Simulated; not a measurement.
An input meant for W(CH)(NH2)3 (CH7N3W) (charge 0, singlet).

```yaml
crystal:
  periodic: [false, false, false]
  atoms:
    - {symbol: W, position_ang: [0.000190, 0.000206, 0.034594]}
    - {symbol: C, position_ang: [0.005598, 0.010124, 1.777377]}
    - {symbol: H, position_ang: [0.008990, 0.016279, 2.869867]}
    - {symbol: N, position_ang: [1.908426, -0.026373, -0.416333]}
    - {symbol: H, position_ang: [2.236169, -0.035927, -1.380860]}
    - {symbol: H, position_ang: [2.700623, -0.032773, 0.215891]}
    - {symbol: N, position_ang: [-0.935279, 1.663381, -0.417158]}
    - {symbol: H, position_ang: [-1.320322, 2.356011, 0.214768]}
    - {symbol: H, position_ang: [-1.099926, 1.946465, -1.381815]}
    - {symbol: N, position_ang: [-0.976838, -1.643996, -0.398231]}
    - {symbol: H, position_ang: [-1.148582, -1.933916, -1.359615]}
    - {symbol: H, position_ang: [-1.379059, -2.319471, 0.241515]}
basis:
  gaussian: {orbitals: def2-SVPD}
magnetization: {spin_polarized: true, initial_magnetization: 8}
hamiltonian: {xc: {name: PBEsol}}
scf: {omitted_lower_state_checks: [starts]}
```

```sh
$ dft run in.yaml --threads 4 --pin off --events-out ev --progress --plain --max-ram 4787MiB
```

It prints (some lines left out):

```
Functional definition: PBEsol
1458 factors; their error is unknown
mean field evaluation 1: about -7379.3586 eV, gradient 5.7e1 eV
mean field evaluation 2: about -7270.4935 eV, gradient 1.4e2 eV
mean field evaluation 4: about -7393.2960 eV, gradient 2.2e1 eV
mean field evaluation 8: about -7394.9603 eV, gradient 1.4e1 eV
mean field evaluation 16: about -7396.0472 eV, gradient 5.1e-2 eV
mean field evaluation 32: about -7396.0476 eV, gradient 1.1e-4 eV
mean field -7396.04764356 eV, -271.7997376797 hartree, gradient 2.9e-6 eV, S^2 20.007040; 0 other end points of the search recorded, 0 dependent functions left out
reference -7396.04771503 eV, -271.7997403060 hartree; 28, 20 occupied and 143, 151 virtual orbitals, 1458 factors
Total energy: -7396.04771503 eV, -271.7997403060 hartree
Checks for a lower state left out: starts
```

(1) Something in this input is off. What?

Answers

(1) The spin is set far too high (8 unpaired electrons typed, 0 in the singlet as meant). The calculation finished and met its thresholds. The result belongs to that input, not to the species as meant.

Run time: the calculation behind this (12 atoms in its input) took 17 s of wall time on 4 threads of Arm Neoverse V1. The host was shared, so the time is rough. The program was a development build.
